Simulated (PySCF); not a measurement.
C2H5BBrCl, SMILES CCB(Cl)Br. Atoms are numbered in the order given.

```xyz
10

B      0.0448    -0.1585    -0.3156
Cl     0.5001     0.9810    -1.5748
Br    -0.2372     0.5266     1.4669
C     -0.1343    -1.6878    -0.5914
C      0.0908    -2.1824    -2.0224
H     -1.1479    -1.9554    -0.2349
H      0.5337    -2.2136     0.1183
H      1.1124    -1.9596    -2.3675
H     -0.6007    -1.6963    -2.7280
H     -0.0605    -3.2702    -2.0985
```

Geometry optimised at B3LYP-D3(BJ)/def2-SVP. One conformer was computed; it need not be the lowest.

Computed with CAM-B3LYP/def2-TZVP (PySCF).

ESP charges are fitted to the potential on shells at 1.4 to 2.0 van der Waals radii. Atomic charges (e):

```csv
atom,Mulliken,Löwdin,meta-Löwdin,IAO,ESP fit
B1,0.09,-1.24,0.17,0.16,0.11
Cl2,-0.10,0.60,-0.06,-0.06,-0.10
Br3,-0.07,0.50,-0.08,-0.04,-0.13
C4,-0.23,-0.28,-0.31,-0.41,0.25
C5,-0.34,-0.31,-0.32,-0.40,-0.26
H6,0.14,0.18,0.13,0.16,-0.02
H7,0.14,0.18,0.13,0.16,-0.02
H8,0.12,0.12,0.11,0.14,0.06
H9,0.12,0.12,0.11,0.14,0.06
H10,0.12,0.12,0.11,0.14,0.06
```

Problem. Give the Mayer and Wiberg (Löwdin basis) orders of the bonds. (The exact figures need the calculation; the answer reports its results.)

Solution. 
| bond | Mayer | Wiberg |
|---|---|---|
| B1–Cl2 | 1.33 | 2.15 |
| B1–Br3 | 1.32 | 2.03 |
| B1–C4 | 1.06 | 1.31 |
| C4–C5 | 0.94 | 1.26 |
| C4–H6 | 0.93 | 0.79 |
| C4–H7 | 0.93 | 0.79 |
| C5–H8 | 0.98 | 0.90 |
| C5–H9 | 0.98 | 0.90 |
| C5–H10 | 0.98 | 0.91 |
